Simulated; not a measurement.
Consider the ligand exchange at the Si–N bond: `C=CCN[SiH3]` + `C=C[SiH2]O` → `C=C[SiH2]O[SiH3]` + `C=CCN`.

Isolated molecules relaxed with PBE0-D4/def2-TZVP; ΔE leaves out vibrations. CBS: MP2 limit from def2 TZ/QZ plus the TZ coupled-cluster correction, frozen cores. Functionals use def2-TZVPP. One conformer a species, not always the lowest.

(1) Is it downhill or uphill in electronic energy at CCSD(T)/CBS, and by how much? (Estimate.)

(2) What do these levels give: LDA (SPW92), r2SCANh-D4, CAM-B3LYP-D4, PBE-QIDH, HF/def2-SVP, CCSD(T)/def2-TZVPP? (Best estimate.)

(3) What do rigid-rotor, harmonic-oscillator terms from PBE0-D4/def2-TZVP frequencies (298.15 K, 1 bar) make of the CCSD(T)/CBS value? (Best estimate.)

Largest T1 diagnostic among the species: 0.011.

Answers

(1) The program gave: Downhill: ΔE = -13.1 kcal/mol.

(2) The calculation gave: LDA (SPW92) -9.3, r2SCANh-D4 -12.5, CAM-B3LYP-D4 -13.4, PBE-QIDH -12.3, HF/def2-SVP -14.8, CCSD(T)/def2-TZVPP -13.0 kcal/mol.

(3) Computed: ΔZPE = +0.8 kcal/mol, ΔH = -12.3 kcal/mol, ΔS = 13 J/(mol·K), ΔG = -13.2 kcal/mol. Modes under 50 cm⁻¹ make the entropy rough.

Leaving LDA and LC-ωPBE aside and taking each functional with its dispersion term where it has one, the values, not all of them listed here, spread over 4.1 kcal/mol, from BHLYP-D4 to revPBE-D4. LDA lies +1.2 kcal/mol from PBE without D4. In def2-TZVPP, CCSD(T) changes the Hartree–Fock value by +3.2 kcal/mol (the triples alone add +0.6 kcal/mol) and MP2 changes it by +3.7 kcal/mol. At CCSD(T), def2-SVP lies +1.0 kcal/mol from the extrapolated value and def2-TZVPP +0.1 kcal/mol.

Wall times of runs on species here (10 to 14 atoms): revPBE-D4/def2-TZVPP single point (4 runs), 1.5 to 4.1 s each; BHLYP-D4/def2-TZVPP single point (4 runs), 2.3 to 6 s each; B3LYP-D4/def2-TZVPP single point (4 runs), 3.2 to 8.5 s each; PBE0-D4/def2-TZVP vibrational analysis (4 runs), 86 s to 4.2 min each. They ran on 2 to 4 threads (processor not recorded). The program was a development build.
